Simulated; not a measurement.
Reactions of `N#[C][Ge]([F])([Cl])[Cl]`.

Gas-phase electronic energies from the program, PBE0-D4/def2-TZVP geometries. CBS: MP2 limit from def2 TZ/QZ plus the TZ coupled-cluster correction, frozen cores. This one scheme is used for every species. For Ge, V outer-core shells are correlated without core-valence functions, which leaves a few kJ/mol of doubt a bond. Scalar relativity is left out up to krypton. One conformer a species, not always the lowest.

| reaction | CCSD/CBS(def2) (kJ/mol) | CCSD(T)/CBS(def2) (kJ/mol) |
| --- | --- | --- |
| `N#[C][Ge]([F])([Cl])[Cl]` + `O[SiH]` → `N#[C][GeH]([F])[Cl]` + `O[Si]Cl` | -101 | -100 |
| `N#[C][Ge]([F])([Cl])[Cl]` + `CC(C)(C)NN` → `CC(C)(C)[NH][Ge]([F])([Cl])[Cl]` + `N#CN` | -152 | -151 |
| `N#[C][Ge]([F])([Cl])[Cl]` + `Cl[SiH]1NCO1` → `N#[C][Ge]([Cl])([Cl])[Cl]` + `F[SiH]1NCO1` | -61 | -60 |
| `N#[C][Ge]([F])([Cl])[Cl]` + `[O]=[V]([F])([F])[F]` → `N#[C][Ge]([F])([F])[Cl]` + `[O]=[V]([F])([F])[Cl]` | 16 | 13 |
| `N#[C][Ge]([F])([Cl])[Cl]` + `F[CH2][AlH2]` → `[F][Ge]([F])([Cl])[Cl]` + `N#C[CH2][AlH2]` | -177 | -177 |
| `N#[C][Ge]([F])([Cl])[Cl]` + `O=C=N[Si](Cl)(Cl)Cl` → `O=C=[N][Ge]([F])([Cl])[Cl]` + `N#C[Si](Cl)(Cl)Cl` | 25 | 24 |
| `N#[C][Ge]([F])([Cl])[Cl]` + `CC(C)(C)O` → `[OH][Ge]([F])([Cl])[Cl]` + `CC(C)(C)C#N` | -103 | -102 |

Largest T1 diagnostic: 0.032, for `[O]=[V]([F])([F])[Cl]`, so its coupled-cluster energy is less sure.

Wall times of runs on species here: PBE0-D4/def2-TZVP vibrational analysis (17 runs), 6 s to 5.7 min each. They ran on 2 to 4 threads of various AMD EPYC, Arm Neoverse and Intel Xeon processors (where recorded), plus one NVIDIA H100 GPU for one of the runs. Some shared hosts and GPUs; development build.
